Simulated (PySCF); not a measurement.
Geometry (Å), X unknown:
```
atom      x      y      z
  X1  -1.29  -1.28   0.01
 Cl2  -0.91  -0.90   2.38
 Cl3  -0.91  -0.92  -2.36
  N4   1.08  -0.89   0.01
  C5   1.44   0.49  -0.35
  C6   0.49   1.45   0.34
  N7  -0.89   1.08   0.00
  H8   1.38  -1.12   0.96
  H9   1.53  -1.56  -0.62
 H10   2.48   0.73  -0.08
 H11   1.34   0.58  -1.44
 H12   0.60   1.36   1.43
 H13   0.73   2.49   0.06
 H14  -1.13   1.38  -0.95
 H15  -1.55   1.52   0.64
Cl16  -3.61  -0.80   0.02
Cl17  -0.82  -3.61   0.03
```

Total charge 0, multiplicity 1, PBE0-D3(BJ)/def2-SVP geometry.

GIAO shieldings of the other atoms, PBE0, x2c-TZVPall-2c with free s on X and pcSseg-1 elsewhere, two-component X2C with screened spin–orbit coupling, gas phase (PySCF).

```
          atoms  spin-free (ppm)  with spin–orbit (ppm)
        Cl2/Cl3            564.4                  598.2
      Cl16/Cl17            430.1                  463.7
          N4/N7            203.3                  203.9
          C5/C6            140.2                  140.6
  H8/H9/H14/H15            28.79                  28.83
H10/H11/H12/H13            28.23                  28.20
```

The difference holds spin–orbit coupling and the nuclei's own spin-dependent field terms, which count from fluorine on.

What is X, and roughly what is its own shielding with spin–orbit coupling?

## Answers

X is zirconium (Zr); σ = 1461 ppm at X1. The compound is SMILES [Cl][Zr]1([Cl])([Cl])([Cl])<-[NH2]CC[NH2]->1, C2H8Cl4N2Zr.

Run times: of two timed runs behind this (inputs of 17 atoms), the shorter needed 4.6 min of wall time and the longer 16 min, on one thread of Arm Neoverse V1. The hosts were shared with other jobs.
